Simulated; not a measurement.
PBE exchange is replaced step by step with exact exchange (0 % is PBE, 25 % PBE0; no dispersion term), basis def2-TZVP. System: In2As. Charge 0, multiplicity 2. Geometry: PBE-D4/def2-TZVP, each spin state at its own.

The relaxed quartet has other bonds than the doublet, so its gap is one between isomers.

Geometry of the doublet:

```xyz
3

In    1.199    1.688   -0.976
In   -0.660   -2.174    0.275
As   -0.539    0.486    0.701
```

In the def2 sets In takes a core potential; there is no spin–orbit coupling. The structure comes from a short search, and lower isomers may exist.

HOMO and LUMO are taken over both spins.

```csv
exact exchange (%),HOMO (eV),LUMO (eV),gap (eV),⟨S²⟩,quartet − doublet (kJ/mol)
0,-4.42,-4.20,0.22,0.755,99.7
5,-4.56,-4.01,0.55,0.755,98.9
10,-4.71,-3.83,0.88,0.755,98.2
25,-5.16,-3.29,1.87,0.756,96.2
35,-5.48,-2.94,2.53,0.756,95.0
50,-5.96,-2.45,3.51,0.757,93.6
```

Fit a straight line to the column «quartet − doublet (kJ/mol)» against the share of exact exchange and predict its value at 15 %.

With x = exact exchange (%) and y = quartet − doublet (kJ/mol): mean x = 20.83, mean y = 96.93; Σ(x − x̄)(y − ȳ) = -230.2, Σ(x − x̄)² = 1871; slope b = -0.123, intercept a = ȳ − b·x̄ = 99.49. The residuals of the fitted rows reach 0.3. At x = 15 the line gives 99.49 + (-0.123 × 15) = 97.6; the run gave 97.5, 0.1 less than the line.

Cost: 14 timed runs behind this (inputs of 3 atoms) took 4 to 13 s of wall time each (median 8.8 s), on 2 threads of Arm Neoverse V2. Launch command: `dft run in.yaml --threads 2 --pin off --events-out ev --progress --plain --max-ram 4352MiB`. The hosts were shared, and the program was a development build.
